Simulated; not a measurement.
One start relaxed at several levels (unnamed code in def2-TZVP with def2 ECPs; no orbitals frozen; the program runs unrestricted): RuH2, multiplicity 5.

```xyz
3

Ru    -0.0203     0.0023    -0.3025
H      1.7214    -0.0338     0.1134
H     -1.7011     0.0315     0.1891
```
Charge 0, spin multiplicity 5.

CCSD(T) started from a stationary point reached with PBE0/def2-TZVP with def2 ECPs. Bonds are judged by distance (1.2 times the sum of covalent radii, 1.32 for bridging hydrogen, 1.5 where pieces are held stiffly; atoms across a flat four-ring of two O, N, S or halogen bridges, and doubly bridged s-block atoms, are not joined).

The multiplicity alone is fixed; the levels may sit in different spatial states.

| level | first stationary point | lowering from it (kcal/mol) | final structure | point group | Ru–H bonds (Å) | lowest mode (cm⁻¹) | rough cost (core-s, shared machine) |
|---|---|---|---|---|---|---|---|
| PBE | minimum | 0.0 | same bonds, bent, 140° | C2v | 1.689 | 733 | 60 |
| r2SCAN | minimum | 0.0 | same bonds, bent, 141° | Cs | 1.670 to 1.691 | 724 | 200 |
| B3LYP (VWN5) | minimum | 0.0 | same bonds, bent, 141° | C2v | 1.696 | 704 | 40 |
| PBE0 | minimum | 0.0 | same bonds, bent, 141° | C2v | 1.687 | 707 | 40 |
| CCSD(T) | minimum | 0.0 | ___ | C2v | ___ | ___ | 300 (from a pre-relaxed start) |

Q: Estimate the withheld CCSD(T) entries.

A: 
- CCSD(T), final structure: same bonds, bent, 144°
- CCSD(T), Ru–H bonds (Å): 1.694
- CCSD(T), lowest mode (cm⁻¹): 636

Spin–orbit coupling is left out, which matters for heavy atoms.
PBE: At this level the state lies 20.9 kcal/mol above the end found at multiplicity 3.
PBE: At the end point <S²> = 6.00.
r2SCAN: At this level the state lies 15.5 kcal/mol above the end found at multiplicity 3.
r2SCAN, B3LYP (VWN5), PBE0: At the end point <S²> = 6.01.
B3LYP (VWN5): At this level the state lies 17.5 kcal/mol above the end found at multiplicity 3.
PBE0: At this level the state lies 15.8 kcal/mol above the end found at multiplicity 3.
CCSD(T): At this level the state lies 10.2 kcal/mol above the end found at multiplicity 3, a state with doubts of its own.
CCSD(T): At the end point <S²> of the reference = 6.04.
CCSD(T): Frozen orbitals beyond the core potentials: 0.
